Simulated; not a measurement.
Values are calculated unless marked as measured or tabulated.
All-electron atom: the hafnium ion Hf4+ in [Kr] 4d10 4f14 5s1 5p6 6s1 (not the ground configuration). Code: a radial shooting solver on a logarithmic mesh with Libxc functionals. Model: scalar-relativistic Kohn-Sham, PBE, spin-polarised, spherical densities, finite nucleus; open shells are filled with parallel spins first (spin-orbit coupling, left out, can overturn this in heavy ions); Fermi nuclear charge, rms radius 5.347 fm.

Radial electron density D(r) = 4 pi r^2 rho(r):

```
   r/bohr * D(r) (the largest magnitude, 132, reaches the edge; | marks zero)
 0.003552 |                *
 0.004102 |                   *
 0.004775 |                       *
 0.005515 |                          *
  0.00642 |                              *
 0.007414 |                                 *
 0.008632 |                                    *
 0.009968 |                                      *
   0.0116 |                                        *
   0.0134 |                                        *
   0.0156 |                                       *
  0.01816 |                                      *
  0.02098 |                                    *
  0.02442 |                                   *
   0.0282 |                                    *
  0.03283 |                                       *
  0.03792 |                                           *
  0.04414 |                                                *
  0.05098 |                                                     *
  0.05935 |                                                      *
  0.06854 |                                                    *
  0.07979 |                                               *
  0.09215 |                                           *
   0.1073 |                                         *
   0.1239 |                                           *
   0.1442 |                                               *
   0.1666 |                                                 *
   0.1939 |                                             *
    0.224 |                                    *
   0.2607 |                            *
   0.3011 |                        *
   0.3505 |                         *
   0.4081 |                            *
   0.4713 |                            *
   0.5486 |                        *
   0.6336 |                  *
   0.7376 |            *
   0.8519 |        *
   0.9917 |      *
    1.145 |    *
    1.333 |   *
     1.54 | *
    1.793 |*
     2.07 |*
     2.41 *
    2.783 *
     3.24 *
    3.742 *
    4.357 *
    5.031 *
    5.857 *
    6.764 *
```

D(r) has 4 maxima, at r = 0.0129, 0.0584, 0.163, 0.439 bohr, and minima at 0.0248, 0.106, 0.308 bohr, inside which lie 1.91, 11.05, 29.79 electrons.

The calculation behind this took 0.39 s (wall time) on one thread (processor not recorded).
